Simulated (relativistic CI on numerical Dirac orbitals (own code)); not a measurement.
Crystal-field levels of Sg3+, 6d3

Calculated by Dirac-Coulomb-Breit CI, orbitals from a KLI potential per configuration, QED by a radiative potential, valence Slater integrals scaled by 0.75, one configuration in a parametric crystal field (own radial code).

Field parameters in Wybourne normalisation: Td as Oh with Dq negative (B⁴₀ = 21Dq, B⁴₄ = √(5/14) B⁴₀). The field is a parameter set, without covalency.

S is read from ⟨S²⟩ = S(S + 1).

Site symmetry Td; labels are those of the double group. Computed levels in cm⁻¹ above the lowest, in rising order:

```tsv
Δ (size of 10Dq)	Lowest	No. 2	No. 3	No. 4	No. 5	No. 6	No. 7	No. 8
3500	Γ8	6229 Γ7	7565 Γ8	10828 Γ8	11305 Γ7	11806 Γ6	11932 Γ8	12499 Γ6
6250	Γ8	6146 Γ7	8347 Γ8	10539 Γ8	12004 Γ6	12132 Γ7	12241 Γ8	13208 Γ6
9050	Γ8	6439 Γ7	9073 Γ8	10489 Γ8	12258 Γ6	13006 Γ8	13395 Γ7	14454 Γ6
11850	Γ8	7148 Γ7	9737 Γ8	10767 Γ8	12903 Γ6	14390 Γ8	14938 Γ7	15828 Γ6
14600	Γ8	8263 Γ7	10462 Γ8	11625 Γ8	13959 Γ6	16179 Γ8	16674 Γ7	17337 Γ6
17400	Γ8	9792 Γ7	11516 Γ8	13030 Γ8	15435 Γ6	18269 Γ8	18651 Γ7	19107 Γ6
```

Ground-state S against |10Dq| in cm⁻¹: 3500: 1.29, 6250: 1.26, 9050: 1.20, 11850: 1.11, 14600: 1.01, 17400: 0.90.

No abrupt spin change occurs in this range.
